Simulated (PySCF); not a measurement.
Isomers of C6H10O, mass 98.073 u with the commonest isotopes. Computed with PBE0/def2-SVPD in PySCF (dipole) on a GFN2-xTB geometry, gas phase. One conformer each, none proved a minimum here; rigid rotors.

Problem. Order these by dipole moment, smallest first.
A. `[CH2:1]=[CH:2][CH2:3][C:4](=[CH2:5])[CH2:6][OH:7]` with C1–C2–C3–C4 -111°, C2–C3–C4–C5 -102°, C3–C4–C6–O7 65°, C4–C6–O7–H 59°
B. `[CH2:1]=[CH:2][C@:3]1([CH3:4])[CH2:5][CH2:6][O:7]1` with C1–C2–C3–C4 -119°
C. `[OH:1][CH2:2][C@H:3]1[CH:4]=[CH:5][CH2:6][CH2:7]1` with H–O1–C2–C3 50°, O1–C2–C3–C4 -62°, C2–C3–C4–C5 111°, C4–C5–C6–C7 6°, C5–C6–C7–C3 -12°, C2–C3–C7–C6 -106°
D. `[O:1]=[CH:2][CH:3]1[CH2:4][CH2:5][CH2:6][CH2:7]1` with O1–C2–C3–C4 9°, C2–C3–C4–C5 109°, C3–C4–C5–C6 33°, C4–C5–C6–C7 -42°, C5–C6–C7–C3 35°
E. `[CH3:1][O:2]/[CH:3]=[CH:4]/[CH:5]1[CH2:6][CH2:7]1` with C1–O2–C3–C4 0°, C3–C4–C5–C6 71°

Solution. E (0.93 D), A (1.49 D), C (1.69 D), B (1.86 D), D (2.90 D).

Problem. Order these by out-of-plane moment Σ m c² = (Ia + Ib − Ic)/2, smallest first.
A. `[OH:1][C@H:2]1[CH2:3][CH:4]=[CH:5][CH2:6][CH2:7]1` with H–O1–C2–C3 -63°, O1–C2–C3–C4 171°, C2–C3–C4–C5 -14°, C4–C5–C6–C7 -17°, C5–C6–C7–C2 49°
B. `[CH3:1][O:2][CH:3]1[C:4]([CH3:5])=[C:6]1[CH3:7]` with C1–O2–C3–C4 145°
C. `[CH2:1]=[CH:2][CH2:3][C:4]1([OH:5])[CH2:6][CH2:7]1` with C1–C2–C3–C4 -109°, C2–C3–C4–O5 68°, C3–C4–O5–H -55°
D. `[CH2:1]=[CH:2][C@:3]1([CH3:4])[CH2:5][CH2:6][O:7]1` with C1–C2–C3–C4 -119°
E. `[O:1]=[CH:2][CH:3]1[CH2:4][CH2:5][CH2:6][CH2:7]1` with O1–C2–C3–C4 9°, C2–C3–C4–C5 109°, C3–C4–C5–C6 33°, C4–C5–C6–C7 -42°, C5–C6–C7–C3 35° (cyclopentanecarbaldehyde)
F. `[OH:1][CH2:2][C:3]1=[CH:4][CH2:5][CH2:6][CH2:7]1` with H–O1–C2–C3 56°, O1–C2–C3–C4 -117°, C3–C4–C5–C6 -13°, C4–C5–C6–C7 20°, C5–C6–C7–C3 -19°, C2–C3–C7–C6 -167°
G. `[CH3:1][O:2]/[CH:3]=[CH:4]/[CH:5]1[CH2:6][CH2:7]1` with C1–O2–C3–C4 0°, C3–C4–C5–C6 71°
H. `[OH:1][CH2:2][C@H:3]1[CH:4]=[CH:5][CH2:6][CH2:7]1` with H–O1–C2–C3 50°, O1–C2–C3–C4 -62°, C2–C3–C4–C5 111°, C4–C5–C6–C7 6°, C5–C6–C7–C3 -12°, C2–C3–C7–C6 -106°
I. `[CH2:1]=[CH:2][CH2:3][C:4](=[CH2:5])[CH2:6][OH:7]` with C1–C2–C3–C4 -111°, C2–C3–C4–C5 -102°, C3–C4–C6–O7 65°, C4–C6–O7–H 59°

Solution. A (11.34 u·Å²), B (14.01 u·Å²), G (16.54 u·Å²), F (19.41 u·Å²), E (24.47 u·Å²), I (26.22 u·Å²), C (32.29 u·Å²), D (43.13 u·Å²), H (52.74 u·Å²).

Problem. Order these by rotational constant A, largest first.
A. `[CH3:1][O:2][CH:3]1[C:4]([CH3:5])=[C:6]1[CH3:7]` with C1–O2–C3–C4 145°
B. `[CH3:1][O:2]/[CH:3]=[CH:4]/[CH:5]1[CH2:6][CH2:7]1` with C1–O2–C3–C4 0°, C3–C4–C5–C6 71°
C. `[OH:1][CH2:2][C:3]1=[CH:4][CH2:5][CH2:6][CH2:7]1` with H–O1–C2–C3 56°, O1–C2–C3–C4 -117°, C3–C4–C5–C6 -13°, C4–C5–C6–C7 20°, C5–C6–C7–C3 -19°, C2–C3–C7–C6 -167°
D. `[CH2:1]=[CH:2][C@:3]1([CH3:4])[CH2:5][CH2:6][O:7]1` with C1–C2–C3–C4 -119°
E. `[CH2:1]=[CH:2][CH2:3][C:4](=[CH2:5])[CH2:6][OH:7]` with C1–C2–C3–C4 -111°, C2–C3–C4–C5 -102°, C3–C4–C6–O7 65°, C4–C6–O7–H 59°
F. `[O:1]=[CH:2][CH:3]1[CH2:4][CH2:5][CH2:6][CH2:7]1` with O1–C2–C3–C4 9°, C2–C3–C4–C5 109°, C3–C4–C5–C6 33°, C4–C5–C6–C7 -42°, C5–C6–C7–C3 35° (cyclopentanecarbaldehyde)
G. `[OH:1][C@H:2]1[CH2:3][CH:4]=[CH:5][CH2:6][CH2:7]1` with H–O1–C2–C3 -63°, O1–C2–C3–C4 171°, C2–C3–C4–C5 -14°, C4–C5–C6–C7 -17°, C5–C6–C7–C2 49° (3-cyclohexen-1-ol)
H. `[CH2:1]=[CH:2][CH2:3][C:4]1([OH:5])[CH2:6][CH2:7]1` with C1–C2–C3–C4 -109°, C2–C3–C4–O5 68°, C3–C4–O5–H -55°
I. `[OH:1][CH2:2][C@H:3]1[CH:4]=[CH:5][CH2:6][CH2:7]1` with H–O1–C2–C3 50°, O1–C2–C3–C4 -62°, C2–C3–C4–C5 111°, C4–C5–C6–C7 6°, C5–C6–C7–C3 -12°, C2–C3–C7–C6 -106°

Solution. B (8175 MHz), C (5754 MHz), H (5397 MHz), F (5122 MHz), G (4631 MHz), I (4274 MHz), D (3739 MHz), E (3474 MHz), A (3400 MHz).

| SMILES | point group | Ia (u·Å²) | Ib (u·Å²) | Ic (u·Å²) | κ | μa (D) | μb (D) | μc (D) |
| --- | --- | --- | --- | --- | --- | --- | --- | --- |
| C=CCC(=C)CO | C1 | 145.49 | 260.78 | 353.82 | -0.50 | 0.45 | 1.42 | 0.01 |
| C=C[C@]1(C)CCO1 | C1 | 135.17 | 199.01 | 247.91 | -0.41 | 0.60 | 0.55 | 1.67 |
| OC[C@H]1C=CCC1 | C1 | 118.25 | 223.12 | 235.90 | -0.88 | 1.25 | 0.74 | 0.87 |
| O[C@H]1CC=CCC1 | C1 | 109.14 | 213.13 | 299.59 | -0.54 | 1.22 | 0.06 | 1.06 |
| O=CC1CCCC1 | C1 | 98.67 | 249.75 | 299.47 | -0.80 | 2.24 | 1.56 | 0.97 |
| CO/C=C/C1CC1 | C1 | 61.82 | 417.81 | 446.56 | -0.98 | 0.01 | 0.93 | 0.02 |
| COC1C(C)=C1C | C1 | 148.65 | 247.37 | 368.00 | -0.34 | 0.79 | 1.39 | 0.31 |
| C=CCC1(O)CC1 | C1 | 93.63 | 291.52 | 320.58 | -0.92 | 0.80 | 1.24 | 0.45 |
| OCC1=CCCC1 | C1 | 87.84 | 285.58 | 334.60 | -0.88 | 1.46 | 0.88 | 0.29 |

Timing: 9 timed runs behind this (TDDFT PBE0/def2-SVPD; inputs of 17 atoms) needed 22 to 83 s of wall time each (median 44 s), on one thread of various Arm Neoverse and Intel Xeon processors (where recorded). Some hosts were shared with other jobs.
